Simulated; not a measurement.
Reactions of `C=C(S)CC`.

Gas-phase electronic energies from the program, PBE0-D4/def2-TZVP geometries. CCSD(T)/CBS is the MP2 limit (def2-TZVPP, def2-QZVPP) plus CCSD(T) − MP2 in def2-TZVPP, frozen cores. This one scheme is used for every species, atoms too. For atomizations the MP2-based limit and the directly extrapolated one differ by several kJ/mol either way, and by 10 to 25 for some Ge, Se and Sn compounds, so smaller differences from it don't rank the levels. Functionals use def2-TZVPP. B3LYP here is the variant with VWN-RPA as its local correlation; programs differ in this. Open shells (•) are unrestricted, without spin–orbit coupling. Spin–orbit coupling would lower the free atoms: a little for C, S. def2 core potentials past Kr. For I, Mg, Se outer-core shells are correlated without core-valence functions, so the limit isn't a true one: a few kJ/mol of doubt a bond, and 10 to 20 or more in all where bonds break to atoms. Scalar relativity is left out up to krypton. Each species was taken in one conformer, which may not be the lowest.

```json
{"reaction": "`C=C(S)CC` + H₂ → `C=CCC` + H₂S", "ωB97X-V (kcal/mol)": "-13.4", "B3LYP-D4 (kcal/mol)": "-12.7", "CCSD(T)/CBS(def2) (kcal/mol)": "-12.9"}
{"reaction": "`C=C(S)CC` + HI → `C=C(S)I` + `CC`", "ωB97X-V (kcal/mol)": "6.8", "B3LYP-D4 (kcal/mol)": "5.0", "CCSD(T)/CBS(def2) (kcal/mol)": "5.0"}
{"reaction": "`C=C(S)CC` + H–F → `C=C(F)S` + `CC`", "ωB97X-V (kcal/mol)": "9.8", "B3LYP-D4 (kcal/mol)": "9.8", "CCSD(T)/CBS(def2) (kcal/mol)": "14.7"}
{"reaction": "`C=C(S)CC` → 4 C• + 8 H• + S•", "ωB97X-V (kcal/mol)": "1217.0", "B3LYP-D4 (kcal/mol)": "1216.8", "CCSD(T)/CBS(def2) (kcal/mol)": "1214.9"}
{"reaction": "`C=C(S)CC` + `O=CO` → `C=C(CC)C(=O)O` + H₂S", "ωB97X-V (kcal/mol)": "-9.1", "B3LYP-D4 (kcal/mol)": "-8.2", "CCSD(T)/CBS(def2) (kcal/mol)": "-8.9"}
{"reaction": "`C=C(S)CC` + H₂Se → `C=C(S)C[SeH]` + CH₄", "ωB97X-V (kcal/mol)": "0.1", "B3LYP-D4 (kcal/mol)": "-1.8", "CCSD(T)/CBS(def2) (kcal/mol)": "-1.1"}
{"reaction": "`C=C(S)CC` + `[SiH3]NP` → `CCN([SiH3])P` + `C=CS`", "ωB97X-V (kcal/mol)": "9.8", "B3LYP-D4 (kcal/mol)": "9.2", "CCSD(T)/CBS(def2) (kcal/mol)": "10.2"}
{"reaction": "`C=C(S)CC` + `[MgH][O][SiH3]` → `C[CH2][Mg][O][SiH3]` + `C=CS`", "ωB97X-V (kcal/mol)": "3.6", "B3LYP-D4 (kcal/mol)": "2.2", "CCSD(T)/CBS(def2) (kcal/mol)": "1.0"}
{"reaction": "`C=C(S)CC` + H–F → `C=C(S)CF` + CH₄", "ωB97X-V (kcal/mol)": "6.9", "B3LYP-D4 (kcal/mol)": "6.7", "CCSD(T)/CBS(def2) (kcal/mol)": "10.7"}
```

Largest T1 diagnostic: 0.016, for `O=CO`.

Wall-clock times of runs on species here (2 to 15 atoms): PBE0-D4/def2-TZVPP single point (20 runs), 0.05 to 14 s each on 2 to 4 threads, plus one NVIDIA H100 GPU for 2 of the runs; wB97X-V/def2-TZVPP single point (20 runs), 0.15 to 11 s each on 2 to 4 threads, plus one NVIDIA H100 GPU for 2 of the runs; CCSD(T)/def2-TZVPP single point (20 runs), 0.1 s to 5.7 min each on 2 to 4 threads, plus one NVIDIA H100 GPU for 2 of the runs; PBE0-D4/def2-TZVP vibrational analysis (17 runs), 0.15 s to 3.7 min each on 2 to 4 threads, plus one NVIDIA H100 GPU for one of the runs. They ran on various AMD EPYC, Arm Neoverse and Intel Xeon processors (where recorded). Some hosts and some GPUs were shared, and the program was a development build.
